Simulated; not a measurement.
The seaborgium ion Sg55+, configuration [Kr] 4d10 5s2 5p3 (not the ground configuration). Calculated with a radial shooting solver on a logarithmic mesh with Libxc functionals: Dirac Kohn-Sham, BLYP, spin-unpolarised, spherical densities, finite nucleus; open shells fill j = l - 1/2 first; Fermi nuclear charge, rms radius 5.97 fm (estimated from 0.836 A^(1/3) + 0.57 fm).

Normalised radial functions P(r) = r R(r) (large component), r in bohr:

r,4p3/2,4d5/2,5p1/2
0.001151,0.0151,0.0001,0.0944
0.001308,0.0189,0.0002,0.1046
0.001487,0.0237,0.0002,0.1160
0.00169,0.0297,0.0003,0.1287
0.001921,0.0371,0.0005,0.1430
0.002183,0.0463,0.0007,0.1591
0.002481,0.0577,0.0010,0.1772
0.00282,0.0717,0.0014,0.1974
0.003205,0.0889,0.0020,0.2201
0.003642,0.1098,0.0028,0.2455
0.00414,0.1353,0.0040,0.2738
0.004705,0.1660,0.0057,0.3051
0.005305,0.2002,0.0079,0.3374
0.006029,0.2434,0.0111,0.3747
0.006853,0.2942,0.0157,0.4149
0.007788,0.3533,0.0220,0.4573
0.008852,0.4208,0.0308,0.5011
0.01006,0.4969,0.0428,0.5448
0.01143,0.5806,0.0592,0.5864
0.013,0.6701,0.0813,0.6231
0.01477,0.7624,0.1108,0.6512
0.01679,0.8526,0.1499,0.6660
0.01908,0.9340,0.2008,0.6621
0.02169,0.9977,0.2661,0.6334
0.02465,1.0325,0.3484,0.5738
0.02779,1.0275,0.4427,0.4848
0.03158,0.9692,0.5629,0.3511
0.0359,0.8440,0.7026,0.1770
0.0408,0.6429,0.8584,-0.0326
0.04637,0.3638,1.0228,-0.2656
0.0527,0.0155,1.1831,-0.5014
0.0599,-0.3788,1.3206,-0.7107
0.06808,-0.7795,1.4108,-0.8571
0.07737,-1.1314,1.4247,-0.9021
0.08794,-1.3689,1.3325,-0.8128
0.09995,-1.4269,1.1095,-0.5733
0.1136,-1.2564,0.7438,-0.1957
0.1291,-0.8421,0.2447,0.2710
0.1456,-0.2608,-0.3121,0.7124
0.1654,0.4850,-0.9403,1.0800
0.188,1.2372,-1.5209,1.2289
0.2137,1.8549,-1.9639,1.0774
0.2429,2.2199,-2.1963,0.6139
0.2761,2.2750,-2.1854,-0.0821
0.3138,2.0442,-1.9521,-0.8502
0.3566,1.6211,-1.5660,-1.4956
0.4053,1.1328,-1.1229,-1.8571
0.4606,0.6924,-0.7135,-1.8688
0.5236,0.3660,-0.3968,-1.5830
0.595,0.1648,-0.1903,-1.1393
0.6709,0.0664,-0.0822,-0.7203
0.7625,0.0207,-0.0280,-0.3730
0.8667,0.0052,-0.0078,-0.1603
0.985,0.0010,-0.0017,-0.0563
1.119,0.0002,-0.0003,-0.0157
1.272,0.0000,0.0000,-0.0033
1.446,0.0000,0.0000,-0.0005

4p3/2: eigenvalue -4154.6 eV, 2 radial nodes at r = 0.0530, 0.152 bohr, <r> = 0.269 bohr, 90 % of the charge inside 0.385 bohr. 4d5/2: eigenvalue -3732.9 eV, 1 radial node at r = 0.136 bohr, <r> = 0.265 bohr, 90 % of the charge inside 0.387 bohr. 5p1/2: eigenvalue -2604.8 eV, 3 radial nodes at r = 0.0400, 0.120, 0.272 bohr, <r> = 0.425 bohr, 90 % of the charge inside 0.596 bohr.

Timing: the run behind this took 0.17 s of wall time on one thread (processor not recorded).
